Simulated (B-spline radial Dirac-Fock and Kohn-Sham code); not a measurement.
# Electron momentum distribution of Es: Compton profiles

System: atomic einsteinium, configuration [Rn] 5f10 7s2 7p1 (an excited configuration).

Level of theory: the impulse approximation on relativistic Hartree-Fock (Dirac-Fock) wave functions, averaged over the configuration; a radial B-spline solver. pz is in atomic units of momentum; subshell profiles are per electron, for a selection of subshells; open shells are spread over both j values by their weights.

| pz | J total | J 4p1/2 | J 5p3/2 | J 5d5/2 | J 7p3/2 |
| --- | --- | --- | --- | --- | --- |
| 0 | 14.14 | 0.0636 | 0.150 | 0.128 | 1.44 |
| 0.1 | 13.78 | 0.0636 | 0.150 | 0.128 | 1.42 |
| 0.2 | 12.78 | 0.0636 | 0.150 | 0.128 | 1.20 |
| 0.3 | 11.51 | 0.0636 | 0.150 | 0.128 | 0.790 |
| 0.4 | 10.43 | 0.0636 | 0.150 | 0.128 | 0.406 |
| 0.5 | 9.712 | 0.0636 | 0.150 | 0.128 | 0.174 |
| 0.6 | 9.262 | 0.0636 | 0.149 | 0.128 | 0.0692 |
| 0.8 | 8.665 | 0.0636 | 0.148 | 0.128 | 0.0223 |
| 1 | 8.090 | 0.0636 | 0.146 | 0.127 | 0.0210 |
| 1.2 | 7.502 | 0.0635 | 0.143 | 0.127 | 0.0177 |
| 1.4 | 6.969 | 0.0634 | 0.138 | 0.126 | 0.0122 |
| 1.6 | 6.524 | 0.0633 | 0.132 | 0.124 | 0.00740 |
| 1.8 | 6.158 | 0.0631 | 0.124 | 0.121 | 0.00417 |
| 2 | 5.847 | 0.0629 | 0.115 | 0.117 | 0.00233 |
| 2.5 | 5.169 | 0.0619 | 0.0892 | 0.102 | 0.00101 |
| 3 | 4.505 | 0.0602 | 0.0628 | 0.0828 | 0.000963 |
| 4 | 3.318 | 0.0549 | 0.0259 | 0.0435 | 0.000590 |
| 5 | 2.554 | 0.0469 | 0.0133 | 0.0183 | 0.000209 |
| 7 | 1.841 | 0.0278 | 0.0113 | 0.00577 | 9.53e-05 |
| 10 | 1.199 | 0.00899 | 0.00392 | 0.00459 | 4.13e-05 |
| 15 | 0.6054 | 0.00460 | 0.00129 | 0.000816 | 1.03e-05 |
| 20 | 0.3492 | 0.00338 | 0.000786 | 0.000419 | 6.69e-06 |
| 30 | 0.1431 | 0.000533 | 0.000104 | 0.000251 | < 1e-6 |
| 40 | 0.07002 | 0.000259 | 8.74e-05 | 7.86e-05 | < 1e-6 |
| 60 | 0.02338 | 0.000177 | 3.50e-05 | 6.91e-06 | < 1e-6 |
| 100 | 0.005792 | 3.20e-05 | 3.04e-06 | < 1e-6 | < 1e-6 |

J(0) = 14.14. The 7s1/2 subshell gives the largest part, 23 %.

Mean momentum ⟨p⟩ by subshell (a.u.): 1s1/2 129, 2s1/2 45.8, 2p1/2 59.0, 2p3/2 45.1, 3s1/2 22.4, 3p1/2 26.6, 3p3/2 22.4, 3d3/2 26.9, 3d5/2 25.7, 4s1/2 12.0, 4p1/2 13.6, 4p3/2 11.9, 4d3/2 13.4, 4d5/2 12.9, 4f5/2 14.3, 4f7/2 14.0, 5s1/2 6.19, 5p1/2 6.68, 5p3/2 5.86, 5d3/2 6.02, 5d5/2 5.78, 5f5/2 4.79, 5f7/2 4.65, 6s1/2 2.62, 6p1/2 2.66, 6p3/2 2.17, 7s1/2 0.693, 7p1/2 0.596, 7p3/2 0.510.

Values without a named source are computed, but for edge energies of neutral atoms, which are taken from tables.
